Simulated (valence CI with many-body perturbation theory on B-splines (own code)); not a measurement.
Level structure of Lr³⁷⁺

Computed by valence CI with perturbative core correlation (CI+MBPT): six valence electrons over a frozen Dirac-Fock core [Kr] 4d10 4f14, a basis of 9 s, 9 p, 8 d, 6 f, 3 g, 1 h functions for each j, with the one-electron correlation potential Σ1 (screened to all orders), the two-electron term Σ2, the three-electron term Σ3, Breit, model QED; selected single and double excitations, second order for the rest, scaled by the run's own slope (own B-spline code, finite nucleus).

No measured spectrum was set against this ion. As an estimate, large intervals hold to a few tenths of a per cent, small ones and those within an open d or f shell to about a per cent. Among the levels kept, up to 340 cm⁻¹ of a level comes from second order outside the variational space, and about a tenth of that is noise between levels of different J, which matters for small intervals. The list stops below the first excitations out of the core.

Levels 1 to 14 of 14, with energies above the lowest level, (5s^2 5p1/2^2 5p3/2^2) J=2. "Leading %" is the weight of the configuration and term that name the level; weights of strongly mixed levels are sums over their largest components and can fall short. In the jj column 3d3/2^4 stands for four electrons in 3d with j = 3/2. Lifetimes count E1, E2, E3, M1 and M2 decay at the calculated energies, and are blank where another channel may lead or the interval is too uncertain; long ones can be off by a factor of two.

| No. | Configuration | Term | J | E (cm⁻¹) | Leading % | Leading jj | Lifetime |
| --- | --- | --- | --- | --- | --- | --- | --- |
| 1 | 5s2 5p4 | 3P | 2 | 0 | 68 | 5s^2 5p1/2^2 5p3/2^2 (99 %) |  |
| 2 | 5s2 5p4 | 1S | 0 | 54333 | 64 | 5s^2 5p1/2^2 5p3/2^2 (99 %) | 204 ms |
| 3 | 5s2 5p3 5d | 3D° | 2 | 1113200 | 32 | 5s^2 5p1/2^2 5p3/2 5d3/2 (99 %) | 45.1 ps |
| 4 | 5s2 5p3 5d | 3P° | 0 | 1129400 | 63 | 5s^2 5p1/2^2 5p3/2 5d3/2 (99 %) | 2.16 s |
| 5 | 5s2 5p3 5d | 3D° | 1 | 1134900 | 33 | 5s^2 5p1/2^2 5p3/2 5d3/2 (98 %) | 18.0 ps |
| 6 | 5s2 5p3 5d | 3F° | 3 | 1137400 | 28 | 5s^2 5p1/2^2 5p3/2 5d3/2 (97 %) | 357 ps |
| 7 | 5s2 5p4 | 3P | 1 | 1183600 | 99 | 5s^2 5p1/2 5p3/2^3 (99 %) | 27.9 ns |
| 8 | 5s2 5p4 | 1D | 2 | 1209300 | 68 | 5s^2 5p1/2 5p3/2^3 (99 %) | 44.2 ns |
| 9 | 5s2 5p3 5d | 3F° | 4 | 1330800 | 51 | 5s^2 5p1/2^2 5p3/2 5d5/2 (99 %) | 10.6 μs |
| 10 | 5s2 5p3 5d | 3D° | 2 | 1355100 | 33 | 5s^2 5p1/2^2 5p3/2 5d5/2 (98 %) | 3.55 ps |
| 11 | 5s2 5p3 5d | 3D° | 3 | 1417300 | 43 | 5s^2 5p1/2^2 5p3/2 5d5/2 (96 %) | 1.11 ps |
| 12 | 5s2 5p3 5d | 3D° | 1 | 1439500 | 35 | 5s^2 5p1/2^2 5p3/2 5d5/2 (98 %) | 1.84 ps |
| 13 | 5s 5p5 | 3P° | 2 | 1940400 | 94 | 5s 5p1/2^2 5p3/2^3 (94 %) | 1.14 ps |
| 14 | 5s 5p5 | 1P° | 1 | 2015000 | 56 | 5s 5p1/2^2 5p3/2^3 (91 %) | 578 fs |

The ionisation energy to 5s2 5p3 2P°_3/2 of the next ion comes out as 1358.3 eV (NIST: 1360 ± 70 eV (theoretical)). All 14 levels together are meant to be complete up to 2202900 cm⁻¹.

Timing: the run behind this needed 8.7 min of wall time on one thread of Intel Xeon at 2.3 GHz. The host was shared with other jobs.
